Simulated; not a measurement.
Consider the redistribution: `[CH3][Mo]([OH])(=[S])=[S]` + `C=CCB(F)F` → `[OH][Mo]([F])(=[S])=[S]` + `C=CCB(C)F`.

Isolated molecules relaxed with PBE0-D4/def2-TZVP; ΔE leaves out vibrations. CCSD(T)/CBS is the MP2 limit (def2-TZVPP, def2-QZVPP) plus CCSD(T) − MP2 in def2-TZVPP, frozen cores. DFT in def2-TZVPP. Elements past krypton have def2 core potentials. For Mo outer-core shells are correlated without core-valence functions, which leaves a few kJ/mol of doubt a bond. Each species was taken in one conformer, which may not be the lowest.

`[CH3][Mo]([OH])(=[S])=[S]`:

Z-matrix (Å, degrees):
```
C
Mo 1 2.089
H 1 1.093 2 108.4
H 1 1.094 2 107.7 3 119.4
H 1 1.091 2 111.3 3 -120.5
O 2 1.856 1 108.3 3 -61.2
S 2 2.095 1 104.6 3 61.4
S 2 2.098 1 104.5 3 178.1
H 6 0.962 2 123.2 1 106.5
```

`C=CCB(F)F`:

```xyz
11

C    -1.800   -0.599    0.008
C    -0.823    0.285    0.148
C     0.592   -0.055    0.482
B     1.649    0.412   -0.571
F     2.852   -0.132   -0.622
F     1.411    1.387   -1.430
H    -1.628   -1.662    0.144
H    -2.807   -0.292   -0.249
H    -1.041    1.340   -0.002
H     0.883    0.441    1.423
H     0.711   -1.126    0.670
```

`[OH][Mo]([F])(=[S])=[S]`:

Z-matrix (Å, degrees):
```
Mo
F 1 1.837
S 1 2.093 2 109.7
O 1 1.851 2 111.4 3 119.7
S 1 2.093 2 109.4 3 -119.0
H 4 0.963 1 121.4 2 101.3
```

`C=CCB(C)F`:

```xyz
14

C    -0.588   -1.174    1.826
C    -0.569   -1.299    0.504
C    -0.925   -0.220   -0.472
B     0.430    0.287   -1.097
C     1.165    1.593   -0.668
F     0.984   -0.485   -2.036
H    -0.287   -1.988    2.474
H    -0.915   -0.256    2.304
H    -0.231   -2.238    0.071
H    -1.458    0.587    0.037
H    -1.569   -0.628   -1.259
H     0.631    2.452   -1.093
H     1.132    1.727    0.417
H     2.201    1.641   -1.007
```

```tsv
level	ΔE (kJ/mol)
BHLYP-D4	41.6
PBE-QIDH	39.0
BHLYP	38.7
CCSD/def2-SVP	54.8
CCSD(T)/def2-SVP	47.8
HF/def2-TZVPP	55.0
CCSD/def2-TZVPP	50.6
HF/CBS(def2)	53.6
```

Task: What does CCSD(T)/CBS give? (An estimate is asked.)

Result: The calculation gave: +42.2 kJ/mol. The listed levels differ from it by -0.6, -3.2, -3.5, 12.6, 5.6, 12.8, 8.4, 11.4 kJ/mol.

Largest T1 diagnostic among the species: 0.025, so the coupled-cluster value is less sure than usual.

From PBE to PBE0 (25 % exact exchange), in def2-TZVPP and without D4, ΔE moves by +13.7 kJ/mol. At CCSD(T), def2-SVP lies +5.6 kJ/mol from the extrapolated value and def2-TZVPP +2.1 kJ/mol. In def2-TZVPP, CCSD(T) changes the Hartree–Fock value by −10.7 kJ/mol (the triples alone add −6.3 kJ/mol) and MP2 changes it by −13.2 kJ/mol.

CCSD(T)/CBS has its own doubt, a few kJ/mol and more with outer-core shells, so smaller differences from it don't rank the levels.

Wall-clock times of runs on species here (6 to 14 atoms): PBE0-D4/def2-TZVPP single point (4 runs), 1.4 to 4.9 s each; BHLYP-D4/def2-TZVPP single point (4 runs), 1.4 to 5.5 s each; CCSD(T)/def2-SVP single point (4 runs), 3.1 to 16 s each; PBE0-D4/def2-TZVP relaxation (4 runs), 29 to 38 s each; PBE0-D4/def2-TZVP vibrational analysis (4 runs), 80 s to 3.2 min each; CCSD(T)/def2-TZVPP single point (4 runs), 83 s to 7.2 min each. They ran on 4 threads of various AMD EPYC, Arm Neoverse and Intel Xeon processors (where recorded). Some hosts were shared with other jobs. The program was a development build.
